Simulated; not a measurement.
Compare A (`C[SiH2][SnH2][CH3]`) with its isomer B (`CC[SiH2][SnH3]`).

Computed with an electronic-structure code on PBE0-D4/def2-TZVP structures; ΔE is electronic, products minus reactants. CCSD(T)/CBS is the MP2 limit (def2-TZVPP, def2-QZVPP) plus CCSD(T) − MP2 in def2-TZVPP, frozen cores. Functionals use def2-TZVPP. B3LYP here is the variant with VWN-RPA as its local correlation; programs differ in this. def2 core potentials past Kr. For Sn outer-core shells are correlated without core-valence functions, which leaves a few kJ/mol of doubt a bond. Each species was taken in one conformer, which may not be the lowest.

A:

Z-matrix (Å, degrees):
```
C
Si 1 1.879
H 1 1.092 2 110.8
H 1 1.092 2 110.7 3 120.0
H 1 1.092 2 110.8 3 -120.0
Sn 2 2.566 1 111.4 3 59.6
H 2 1.491 1 109.8 3 -60.9
H 2 1.490 1 110.1 3 -178.7
C 6 2.149 2 110.9 1 -58.4
H 6 1.716 2 110.5 1 61.5
H 6 1.714 2 111.4 1 -179.5
H 9 1.090 6 110.0 2 -59.8
H 9 1.090 6 110.0 2 60.2
H 9 1.090 6 109.9 2 -179.9
```

B:

Z-matrix (Å, degrees):
```
C
C 1 1.525
H 1 1.093 2 111.6
H 1 1.093 2 111.4 3 -119.8
H 1 1.093 2 111.5 3 120.1
Si 2 1.883 1 113.7 3 61.2
H 2 1.096 1 110.4 3 -177.8
H 2 1.095 1 110.6 3 -60.7
Sn 6 2.564 2 111.6 1 -59.6
H 6 1.491 2 110.0 1 60.6
H 6 1.490 2 110.5 1 179.5
H 9 1.711 6 110.9 2 -55.8
H 9 1.709 6 111.6 2 -175.8
H 9 1.710 6 111.8 2 63.8
```

Q: Which is lower in electronic energy at CCSD(T)/CBS, and by how much? (Estimate.)

A: the program gave: A, by 36.7 kJ/mol.

Q: Give E(B) − E(A) in kJ/mol with CCSD/def2-TZVPP, PBE0-D4, B2PLYP, B3LYP-D4, PBE-D4, ωB97M-V, B3LYP. (An estimate is asked.)

A: The calculation gave: CCSD/def2-TZVPP 32.3, PBE0-D4 29.8, B2PLYP 34.9, B3LYP-D4 31.3, PBE-D4 30.9, ωB97M-V 31.1, B3LYP 33.8. None reverses the order clearly.

Largest T1 diagnostic: 0.012.

In def2-TZVPP, CCSD(T) changes the Hartree–Fock value by +4.5 kJ/mol (the triples alone add +0.8 kJ/mol) and MP2 changes it by +9.0 kJ/mol.

Wall times of runs on species here (14 atoms): B3LYP-D4/def2-TZVPP single point (2 runs), 1.9 to 2.1 s each; PBE0-D4/def2-TZVPP single point (2 runs), 1.6 to 2.4 s each; PBE-D4/def2-TZVPP single point (2 runs), 2.1 s each; MP2/def2-QZVPP single point (2 runs), 3.3 to 3.7 s each; CCSD(T)/def2-TZVPP single point (2 runs), 3.7 to 4.1 s each; PBE0-D4/def2-TZVP relaxation (2 runs), 16 to 21 s each. They ran on one NVIDIA H100 GPU, with 2 threads of AMD EPYC 7R13. The hosts and some GPUs were shared, and the program was a development build.
